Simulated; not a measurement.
Reactions of C3H5FSi, SMILES `C#CC[SiH2]F`.

Isolated molecules relaxed with PBE0-D4/def2-TZVP; ΔE leaves out vibrations. CCSD(T)/CBS is the MP2 limit (def2-TZVPP, def2-QZVPP) plus CCSD(T) − MP2 in def2-TZVPP, frozen cores. This one scheme is used for every species. Double bonds are as drawn, so ΔE can hold a change between cis and trans. DFT in def2-TZVPP. def2 core potentials past Kr. For Ge, I, Se outer-core shells are correlated without core-valence functions, which leaves a few kJ/mol of doubt a bond. Scalar relativity is left out up to krypton. One conformer a species, not always the lowest.

```tsv
reaction	ωB97X-V (kJ/mol)	B2PLYP (kJ/mol)	r2SCAN-D4 (kJ/mol)
`C#CC[SiH2]F` + `O=CO` → `C#CCC(=O)O` + `F[SiH3]`	29	32	34
`C#CC[SiH2]F` + `OP[SiH3]` → `F[SiH2]P[SiH3]` + `C#CCO`	45	49	42
`C#CC[SiH2]F` + `[SiH3][SeH]` → `C#C[Se][SiH3]` + `C[SiH2]F`	16	12	14
`C#CC[SiH2]F` + `NBOCCF` → `NBOC[SiH2]F` + `C#CCCF`	35	35	38
`C#CC[SiH2]F` + `O[SiH](I)CF` → `O[SiH](I)[SiH2]F` + `C#CCCF`	32	36	36
`C#CC[SiH2]F` + `C=C[SiH2]O` → `C=C[SiH2]O[SiH2]F` + `C#CC`	-128	-132	-127
`C#CC[SiH2]F` + H₂ → `C[SiH2]F` + `C#C`	-42	-46	-37
`C#CC[SiH2]F` + `C=N[SiH2]C` → `C#CC[SiH2]C` + `C=N[SiH2]F`	-10	-9	-10
`C#CC[SiH2]F` + `NC/C(O)=C\F` → `O/C(=C\F)[SiH2]F` + `C#CCCN`	21	18	22
`C#CC[SiH2]F` + `B[N](C)[GeH3]` → `C[N]([GeH3])[SiH2]F` + `BCC#C`	74	79	80
```

Q: Give the CCSD(T)/CBS values in the same order. (An estimate is asked.)

A: The calculation gave: 32, 46, 13, 33, 34, -130, -44, -9, 17, 76 kJ/mol.

Largest T1 diagnostic: 0.016, for `O=CO`.

Wall times of runs on species here (2 to 13 atoms): PBE0-D4/def2-TZVPP single point (29 runs), 0.05 to 11 s each on 2 to 4 threads, plus one NVIDIA H100 GPU for 3 of the runs; PBE0-D4/def2-TZVP vibrational analysis (21 runs), 0.15 s to 4 min each on 2 to 4 threads, plus one NVIDIA H100 GPU for 3 of the runs. They ran on various AMD EPYC, Arm Neoverse and Intel Xeon processors (where recorded). Some hosts and some GPUs were shared with other jobs. The program was a development build.
